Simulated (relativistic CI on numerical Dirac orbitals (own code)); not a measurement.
Method of calculation: Dirac-Coulomb-Breit CI, separate exchange-only KLI orbitals for each configuration, a model potential for QED, unscaled Slater integrals (own radial code, finite nucleus).

CI space (outside the closed core [Ar] 3d10): 4s2 4p6 4d10 4f13, 4s2 4p6 4d10 4f12 5s, 4s2 4p6 4d9 4f14, 4s2 4p6 4d10 4f11 5s2, 4s2 4p6 4d10 4f12 5p, 4s2 4p6 4d10 4f11 5s 5p, 4s2 4p6 4d10 4f11 5p2, 4s2 4p6 4d10 4f12 5d, 4s2 4p6 4d10 4f11 5s 5d, 4s2 4p5 4d10 4f14, 4s2 4p6 4d9 4f12 5s2, 4s2 4p6 4d9 4f13 5s, 4s2 4p6 4d10 4f11 5p 5d, 4s2 4p6 4d10 4f12 5f, 4s2 4p6 4d9 4f12 5s 5p, 4s2 4p6 4d10 4f12 6s, 4s 4p6 4d10 4f14, 4s2 4p6 4d10 4f11 5d2, 4s2 4p6 4d9 4f13 5p, 4s2 4p6 4d8 4f14 5s, 4s2 4p6 4d10 4f12 6p, 4s2 4p6 4d10 4f12 5g, 4s2 4p6 4d9 4f12 5p2, 4s2 4p6 4d10 4f12 6d, 4s2 4p6 4d8 4f14 5p, 4s2 4p5 4d10 4f12 5s2, 4s2 4p6 4d8 4f13 5s2, 4s2 4p6 4d9 4f13 5d, 4s2 4p6 4d10 4f12 7s, 4s2 4p6 4d8 4f14 5d, 4s2 4p5 4d10 4f13 5s, 4s2 4p5 4d9 4f14 5s, 4s2 4p6 4d9 4f13 6s. Levels of other configurations are missing.

At this charge energies of transitions that change n are usually good to better than 1 %, and those within a shell (Δn = 0) to a few per cent.

Outline of the computed level scheme of Th XXXII. Lowest level of each configuration: 4s2 4p6 4d10 4f13 2F°_7/2 at 0.000 eV; 4s2 4p6 4d10 4f12 5s 4H_13/2 at 144.949 eV; 4s2 4p6 4d10 4f12 5p 4G°_11/2 at 210.282 eV.

Some strong electric-dipole decays among the lowest 45 levels: 4s2 4p6 4d10 4f12 5p 2H°_11/2 → 4s2 4p6 4d10 4f12 5s 2I_13/2 (2.9e+10 s⁻¹); 4s2 4p6 4d10 4f12 5p 4G°_11/2 → 4s2 4p6 4d10 4f12 5s 4H_13/2 (2.8e+10 s⁻¹); 4s2 4p6 4d10 4f12 5p 2F°_7/2 → 4s2 4p6 4d10 4f12 5s 4F_9/2 (2.7e+10 s⁻¹); 4s2 4p6 4d10 4f12 5p 2K°_13/2 → 4s2 4p6 4d10 4f12 5s 2I_11/2 (2.5e+10 s⁻¹); 4s2 4p6 4d10 4f12 5p 4G°_9/2 → 4s2 4p6 4d10 4f12 5s 4H_11/2 (2.4e+10 s⁻¹); 4s2 4p6 4d10 4f12 5p 2I°_13/2 → 4s2 4p6 4d10 4f12 5s 2H_11/2 (2.3e+10 s⁻¹); 4s2 4p6 4d10 4f12 5p 4I°_9/2 → 4s2 4p6 4d10 4f12 5s 4H_7/2 (2.3e+10 s⁻¹); 4s2 4p6 4d10 4f12 5p 2G°_9/2 → 4s2 4p6 4d10 4f12 5s 2G_7/2 (2.2e+10 s⁻¹).

LS names give the leading component of a level, which can be under half, so a name can repeat, a term be missing and a line seem to break the LS rules.

Time and hardware: the run behind this took 13 s of wall time on one thread (processor not recorded).
